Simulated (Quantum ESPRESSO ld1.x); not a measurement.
All-electron atom: the uranium ion U13+ in [Xe] 4f14 5d10 6s1. Calculated with ld1.x of Quantum ESPRESSO 7.5: scalar-relativistic Kohn-Sham, LDA (Slater exchange, Perdew-Zunger correlation), spin-polarised, spherical densities, point nucleus; open shells are filled with parallel spins first.

Unscreened Slater integrals over Kohn-Sham orbitals (cm^-1). They are taken over the spin-up orbitals.

| integral | value |
|---|---|
| F0(6s,6s) | 153170 |
| F0(6s,5d) | 176270 |
| G2(6s,5d) | 32092 |
| F0(6s,5p) | 181430 |
| G1(6s,5p) | 18401 |
| F0(6s,5s) | 185150 |
| G0(6s,5s) | 11373 |
| F0(5d,5d) | 232210 |
| F2(5d,5d) | 123870 |
| F4(5d,5d) | 84849 |
| F0(5d,5p) | 246970 |
| F2(5d,5p) | 130020 |
| G1(5d,5p) | 162520 |
| G3(5d,5p) | 102890 |
| F0(5d,5s) | 257330 |
| G2(5d,5s) | 114560 |
| F0(5p,5p) | 265990 |
| F2(5p,5p) | 143720 |
| F0(5p,5s) | 279990 |
| G1(5p,5s) | 185700 |
| F0(5s,5s) | 297560 |

Timing: the run behind this took 0.95 s (wall time) on one thread (processor not recorded).
